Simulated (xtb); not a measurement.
xtb input (GFN2-xTB):

```bash
xtb mol.xyz --gfn 2 --sp --chrg 0 --uhf 2
```
mol.xyz:
```
5

Si    -0.11768637    -0.23258415    -0.42092870
Cl     2.20991103     0.08069754     0.41486555
Cl    -2.14588497     0.04289548     0.01045670
H      0.45605235     0.93973109     0.48026969
H      0.10311367     0.21536551    -1.81774620
```

Output:

```
-----------------------------------------------------------
     |                   =====================                   |
     |                           x T B                           |
     |                   =====================                   |
     |                         S. Grimme                         |
     |          Mulliken Center for Theoretical Chemistry        |
     |                    University of Bonn                     |
      -----------------------------------------------------------

   xtb is free software: you can redistribute it and/or modify it under
   the terms of the GNU Lesser General Public License as published by
   the Free Software Foundation, either version 3 of the License, or
   (at your option) any later version.

   xtb is distributed in the hope that it will be useful,
   but WITHOUT ANY WARRANTY; without even the implied warranty of
   MERCHANTABILITY or FITNESS FOR A PARTICULAR PURPOSE.  See the
   GNU Lesser General Public License for more details.

   Cite this work as:
   * C. Bannwarth, E. Caldeweyher, S. Ehlert, A. Hansen, P. Pracht,
     J. Seibert, S. Spicher, S. Grimme, WIREs Comput. Mol. Sci., 2020, 11,
     e01493. DOI: 10.1002/wcms.1493

   for GFN2-xTB:
   * C. Bannwarth, S. Ehlert and S. Grimme., J. Chem. Theory Comput., 2019,
     15, 1652-1671. DOI: 10.1021/acs.jctc.8b01176
   for GFN1-xTB:
   * S. Grimme, C. Bannwarth, P. Shushkov, J. Chem. Theory Comput., 2017,
     13, 1989-2009. DOI: 10.1021/acs.jctc.7b00118
   for GFN0-xTB:
   * P. Pracht, E. Caldeweyher, S. Ehlert, S. Grimme, ChemRxiv, 2019, preprint.
     DOI: 10.26434/chemrxiv.8326202.v1
   for GFN-FF:
   * S. Spicher and S. Grimme, Angew. Chem. Int. Ed., 2020, 59, 15665-15673.
     DOI: 10.1002/anie.202004239

   for ALPB and GBSA implicit solvation:
   * S. Ehlert, M. Stahn, S. Spicher, S. Grimme, J. Chem. Theory Comput.,
     2021, 17, 4250-4261. DOI: 10.1021/acs.jctc.1c00471

   for ddCOSMO and CPCM-X implicit solvation:
   * M. Stahn, S. Ehlert, S. Grimme, J. Phys. Chem. A,
     2023, XX, XXXX-XXXX. DOI: 10.1021/acs.jpca.3c04382

   for DFT-D4:
   * E. Caldeweyher, C. Bannwarth and S. Grimme, J. Chem. Phys., 2017,
     147, 034112. DOI: 10.1063/1.4993215
   * E. Caldeweyher, S. Ehlert, A. Hansen, H. Neugebauer, S. Spicher,
     C. Bannwarth and S. Grimme, J. Chem. Phys., 2019, 150, 154122.
     DOI: 10.1063/1.5090222
   * E. Caldeweyher, J.-M. Mewes, S. Ehlert and S. Grimme, Phys. Chem. Chem. Phys.
     2020, 22, 8499-8512. DOI: 10.1039/D0CP00502A

   for sTDA-xTB:
   * S. Grimme and C. Bannwarth, J. Chem. Phys., 2016, 145, 054103.
     DOI: 10.1063/1.4959605

   in the mass-spec context:
   * V. Asgeirsson, C. Bauer and S. Grimme, Chem. Sci., 2017, 8, 4879.
[...]

 SCC (total)                   0 d,  0 h,  0 min,  0.013 sec
 SCC setup                      ...        0 min,  0.000 sec (  1.547%)
 Dispersion                     ...        0 min,  0.000 sec (  0.747%)
 classical contributions        ...        0 min,  0.000 sec (  0.297%)
 integral evaluation            ...        0 min,  0.001 sec ( 11.301%)
 iterations                     ...        0 min,  0.007 sec ( 49.987%)
 molecular gradient             ...        0 min,  0.002 sec ( 17.121%)
 printout                       ...        0 min,  0.002 sec ( 18.787%)

         :::::::::::::::::::::::::::::::::::::::::::::::::::::
         ::                     SUMMARY                     ::
         :::::::::::::::::::::::::::::::::::::::::::::::::::::
         :: total energy             -11.770033021638 Eh    ::
         :: gradient norm              0.029467000448 Eh/a0 ::
         :: HOMO-LUMO gap              3.148984853772 eV    ::
         ::.................................................::
         :: SCC energy               -11.785021782433 Eh    ::
         :: -> isotropic ES            0.020197235660 Eh    ::
         :: -> anisotropic ES         -0.002837250137 Eh    ::
         :: -> anisotropic XC          0.001108411989 Eh    ::
         :: -> dispersion             -0.002969034713 Eh    ::
         :: repulsion energy           0.014988760795 Eh    ::
         :: add. restraining           0.000000000000 Eh    ::
         :: total charge               0.000000000000 e     ::
         :::::::::::::::::::::::::::::::::::::::::::::::::::::

           -------------------------------------------------
          |                Property Printout                |
           -------------------------------------------------

    * Orbital Energies and Occupations

         #    Occupation            Energy/Eh            Energy/eV
      -------------------------------------------------------------
         1        2.0000           -1.0642294             -28.9592
         2        2.0000           -1.0548877             -28.7050
         3        2.0000           -0.7010236             -19.0758
         4        2.0000           -0.4848954             -13.1947
         5        2.0000           -0.4690328             -12.7630
         6        2.0000           -0.4498168             -12.2401
         7        2.0000           -0.4447512             -12.1023
         8        2.0000           -0.4385742             -11.9342
         9        2.0000           -0.4332403             -11.7891
        10        1.0000           -0.3813601             -10.3773
        11        1.0000           -0.3283658              -8.9353 (HOMO)
        12                         -0.2126428              -5.7863 (LUMO)
        13                         -0.1842247              -5.0130
        14                         -0.1376650              -3.7461
        15                         -0.0720778              -1.9613
        16                         -0.0161138              -0.4385
        17                         -0.0027398              -0.0746
        18                          0.0134375               0.3657
        19                          0.0137372               0.3738
        20                          0.0193232               0.5258
        21                          0.0200652               0.5460
        22                          0.0208062               0.5662
       ...                                ...                  ...
        29                          0.6906277              18.7929
      -------------------------------------------------------------
                  HL-Gap            0.1157231 Eh            3.1490 eV
             Fermi-level           -0.3389014 Eh           -9.2220 eV

     #   Z          covCN         q      C6AA      α(0)
     1  14 Si       3.209     0.436   140.070    24.809
     2  17 Cl       0.733    -0.269   107.428    15.854
     3  17 Cl       0.800    -0.238   106.575    15.792
     4   1 H        0.939     0.087     1.906     2.158
     5   1 H        0.912    -0.016     3.354     2.865

 Mol. C6AA /au·bohr⁶  :       1254.516637
 Mol. C8AA /au·bohr⁸  :      58810.852513
 Mol. α(0) /au        :         61.478546

Wiberg/Mayer (AO) data.
largest (>0.10) Wiberg bond orders for each atom

 ---------------------------------------------------------------------------
     #   Z sym  total        # sym  WBO       # sym  WBO       # sym  WBO
 ---------------------------------------------------------------------------
     1  14 Si   2.947 --     3 Cl   1.019     5 H    0.851     4 H    0.608
                             2 Cl   0.469
     2  17 Cl   0.880 --     1 Si   0.469     4 H    0.266
     3  17 Cl   1.212 --     1 Si   1.019
     4   1 H    0.933 --     1 Si   0.608     2 Cl   0.266
     5   1 H    0.995 --     1 Si   0.851
 ---------------------------------------------------------------------------

Topologies differ in total number of bonds
Writing topology from bond orders to xtbtopo.mol

molecular dipole:
                 x           y           z       tot (Debye)
 q only:       -0.181      -0.104      -0.428
   full:       -0.079       0.081      -0.389       1.030
molecular quadrupole (traceless):
                xx          xy          yy          xz          yz          zz
 q only:       -8.685       0.123       4.609      -1.057       0.424       4.076
  q+dip:       -7.092      -0.134       3.355      -0.810      -0.043       3.737
   full:       -5.951      -0.481       2.664      -0.702       0.161       3.287

           -------------------------------------------------
          | TOTAL ENERGY              -11.770033021638 Eh   |
          | GRADIENT NORM               0.029467000448 Eh/α |
          | HOMO-LUMO GAP               3.148984853772 eV   |
           -------------------------------------------------

------------------------------------------------------------------------
------------------------------------------------------------------------
 total:
 SCF:
Note: The following floating-point exceptions are signalling: IEEE_UNDERFLOW_FLAG IEEE_DENORMAL
normal termination of xtb
```
